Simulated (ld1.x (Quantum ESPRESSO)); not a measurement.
**Logarithmic derivatives: oxygen, PAW**

ld1.x (Quantum ESPRESSO) 7.5 input, shortened:

```
&input
   title='O', zed=8., rel=1, dft='PBE', iswitch=3,
   config='[He] 2s2 2p3 3d-2'
 /
 &inputp
   pseudotype=3, lpaw=.true., tm=.true., lloc=-1, rcloc=0.80,
   nlcc=.false.,
   which_augfun='PSQ', rmatch_augfun=0.85
 /
5
2S  1  0   2.00   0.00  0.85  1.05  0.0
2S  1  0   0.00  -2.10  0.85  1.05  0.0
2P  2  1   3.00   0.00  1.55  2.05  0.0
2P  2  1   0.00  -0.55  1.55  2.05  0.0
3D  3  2  -2.00   0.25  1.30  1.60  0.0
 &test
   configts(1)='2s2 2p3'
 /
```

The phase is arctan(r·u′/u) with u = r·R(r), unwrapped; energies in Ry, scanned from -5 to 5 Ry. A pole is an energy at which the radial function vanishes at the test radius. The pseudo phase is shifted by a multiple of π to meet the all-electron one at the reference energy, and phase errors are pseudo minus all-electron; the curves can meet again beyond the range given. Levels narrower than the energy grid can be missing from the lists of poles.

```
channel  radius (bohr)  reference energy (Ry)  poles, all-electron        poles, pseudo  unbroken range about the reference energy with phases within 0.05 rad  phase error 1 Ry above the reference energy (rad)
      s           2.26                  -2.92          -2.71, 4.60          -2.71, 4.59                                                        the whole range                                             -0.000
      p           2.26                  -1.80          -1.55, 4.61  -4.38, -1.57, -0.15                                                           -1.9 to -0.3                                             -0.006
      d           2.26                   0.25                 3.26                 3.28                                                        the whole range                                             +0.001
```

The ghost test of this file was not conclusive. Its overlap operator is not positive definite in a basis up to 400 Ry (lowest eigenvalue p -2.00, d -1.05), so the file is unfit for use: the generalised eigenproblem breaks down once the basis is large enough, and its test numbers describe a broken file.

Phases in the s channel:

```csv
E (Ry),all-electron,pseudo
-5.00,1.325,1.325
-4.48,1.296,1.296
-3.96,1.244,1.244
-3.44,1.088,1.087
-2.92,-1.234,-1.234
-2.40,-1.713,-1.713
-1.88,-1.811,-1.811
-1.36,-1.886,-1.886
-0.84,-1.976,-1.976
-0.32,-2.117,-2.117
0.20,-2.392,-2.393
0.72,-3.008,-3.010
1.24,-3.818,-3.820
1.76,-4.243,-4.244
2.28,-4.436,-4.437
2.80,-4.542,-4.543
3.32,-4.610,-4.611
3.84,-4.659,-4.659
4.36,-4.697,-4.698
4.88,-4.729,-4.730
```

The calculation behind this needed 0.57 s of wall time on one thread (processor not recorded).
